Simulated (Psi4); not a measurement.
The Psi4 input:
```
memory 2 GB

molecule {
0 2
O     0.06734955    0.70545160   -0.04079075
O     0.02832837   -0.59600105   -0.02035813
H    -0.76542330   -0.87560443    0.48919096
}

set {
  basis sto-3g
  reference uhf
  puream true
}

energy('mp2')
print_variables()
```

What number of basis functions does MP2/STO-3G (Psi4) give?

11

Give the MP2 correlation energy at the level MP2/STO-3G.

-0.0585 Eh

What is the nuclear repulsion energy at this geometry, whatever the method and basis?

32.5822 Eh

The correlation energy belongs to the state on which the SCF converged, which isn't shown to be the lowest.
